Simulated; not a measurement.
Values are calculated unless marked as measured or tabulated.
Exchange energies: the exact (Fock) value of the Kohn-Sham orbitals and density-functional approximations, as 100 (|E| - |E exact|)/|E exact|, negative where the magnitude is too small. Species: Au [Xe] 4f14 5d10 6s1; Sr26+ [Ne] 3s2; Ac2+ [Rn] 7s1; No [Rn] 5f14 7s2. Code: a radial shooting solver on a logarithmic mesh with Libxc functionals. Model: non-relativistic Kohn-Sham, exchange-only B88, spin-polarised, spherical densities, point nucleus. Every spin shell is full or empty, so the densities are truly spherical. Functionals are evaluated on that one density, not self-consistently.

\begin{tabular}{lrrrr}
functional & Au & Sr26+ & Ac2+ & No \\ \hline
exact (hartree) & -338.019 & -64.5095 & -408.037 & -511.660 \\
LDA & -3.78 & -7.70 & -3.67 & -3.36 \\
B88 & +0.11 & -0.03 & +0.02 & +0.10 \\
revPBE & -0.22 & -0.18 & -0.30 & -0.22 \\
WC & -0.58 & -1.56 & -0.63 & -0.51 \\
SOGGA & -1.77 & -3.45 & -1.77 & -1.59 \\
B86b & +0.04 & +0.03 & -0.05 & +0.02 \\
EV93 & -0.47 & +1.03 & -0.59 & -0.53 \\
SCAN & +0.09 & +0.16 & 0.00 & +0.02 \\
Tao-Mo & -0.80 & -0.37 & -0.87 & -0.78 \\
TASK & -1.81 & -3.16 & -1.79 & -1.63 \\
MVS & +0.10 & -0.48 & +0.02 & +0.05 \\
\end{tabular}

Cost: 4 timed runs behind this took 0.15 to 0.49 s of wall time each, on one thread (processor not recorded).
